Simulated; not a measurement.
Results of a calculation; reference values are marked as such.
Species: Cm XIX. Configuration: [Xe] 4f14 5d10. Level of theory: Dirac Kohn-Sham, BLYP, spin-unpolarised, spherical densities, finite nucleus; Fermi nuclear charge, rms radius 5.8153 fm (a radial shooting solver on a logarithmic mesh with Libxc functionals).

Unscreened Slater integrals over Kohn-Sham orbitals (eV). Large and small components are both included. Empty in this configuration: 6s1/2.

integral,value
"F0(5d5/2,5d5/2)",31.982
"F2(5d5/2,5d5/2)",17.048
"F4(5d5/2,5d5/2)",11.737
"F0(5d5/2,5d3/2)",32.408
"F2(5d5/2,5d3/2)",17.244
"G2(5d5/2,5d3/2)",17.180
"G4(5d5/2,5d3/2)",11.830
"F0(5d5/2,5p3/2)",33.459
"F2(5d5/2,5p3/2)",17.753
"G1(5d5/2,5p3/2)",22.408
"G3(5d5/2,5p3/2)",14.252
"F0(5d5/2,5p1/2)",34.869
"G3(5d5/2,5p1/2)",13.115
"F0(5d5/2,6s1/2)",24.778
"G2(5d5/2,6s1/2)",4.4935
"F0(5d3/2,5d3/2)",32.860
"F2(5d3/2,5d3/2)",17.490
"F0(5d3/2,5p3/2)",33.970
"F2(5d3/2,5p3/2)",18.105
"G1(5d3/2,5p3/2)",22.985
"G3(5d3/2,5p3/2)",14.639
"F0(5d3/2,5p1/2)",35.483
"G1(5d3/2,5p1/2)",21.912
"F0(5d3/2,6s1/2)",24.940
"G2(5d3/2,6s1/2)",4.1020
"F0(5p3/2,5p3/2)",35.237
"F2(5p3/2,5p3/2)",19.020
"F0(5p3/2,5p1/2)",36.985
"G2(5p3/2,5p1/2)",18.629
"F0(5p3/2,6s1/2)",25.338
"G1(5p3/2,6s1/2)",2.9109
"F0(5p1/2,5p1/2)",39.194
"F0(5p1/2,6s1/2)",25.892
"G1(5p1/2,6s1/2)",2.3546
"F0(6s1/2,6s1/2)",21.645

The calculation behind this took 0.22 s of wall time on one thread (processor not recorded).
